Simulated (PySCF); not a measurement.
A survey of 19F NMR shifts

- geometry from GFN2-xTB
- PBE0/pcSseg-1 with gauge-including orbitals
- program: PySCF 2.14.0 with density-fitted response routines
- one computed conformer, no solvent model, non-relativistic, equivalent nuclei averaged

Shieldings were converted by a linear fit to measured shifts: 19F: δ = 146.13 − 0.903σ +14.6 on sp3 carbon (rms 6.0 ppm, 223 shifts, 7.0 ppm with the 5 outliers that the fit left out vs CFCl3, solution or neat liquid). Occasional misses reach two or three times the rms, and more in compound classes unlike the fitted ones.

(1) Give the 19F shifts of `C#C[C@@H]1[C@H]2C=C[C@]1(C#C)C=C2F`, `C#CCC#Cc1cccc(F)c1`, `C#CC#Cc1ccc(C)cc1F`, `CN(C)c1pc(F)cs1`, `C#Cc1ccc(F)c2c1CC=C2`, `CCN1C[C@@H](C(F)(F)F)C=N1`.

(2) Order these by 19F shift, lowest first.
A. O=C(F)c1cccc(Cl)c1
B. C#C[C@H]1C=Cc2ccc(F)cc21
C. O=c1cccc(F)c(Cl)c1
D. C#CC#Cc1ccc(C)cc1F

## Answers

(1) 
| compound | environment | δ (ppm) |
| --- | --- | --- |
| C#C[C@@H]1[C@H]2C=C[C@]1(C#C)C=C2F | vinylic fluorine | -108.8 |
| C#CCC#Cc1cccc(F)c1 | aryl fluorine | -112.5 |
| C#CC#Cc1ccc(C)cc1F | aryl fluorine | -106.6 |
| CN(C)c1pc(F)cs1 | aryl fluorine | -115.1 |
| C#Cc1ccc(F)c2c1CC=C2 | aryl fluorine | -118.7 |
| CCN1C[C@@H](C(F)(F)F)C=N1 | fluorine of a CF3 group (×3) | -71.3 |

(2) B (-115.7 ppm, aryl fluorine), D (-106.6 ppm, aryl fluorine), C (-77.5 ppm, fluorine on an unsaturated ring), A (8.5 ppm, fluorine bonded to C).

Timing: 10 timed runs behind this (PBE0/pcSseg-1 NMR shielding; inputs of 14 to 20 atoms) took 30 s to 2.7 min of wall time each (median 60 s), on one thread of Arm Neoverse N1 or Arm Neoverse V1 (where recorded). Some hosts were shared with other jobs.
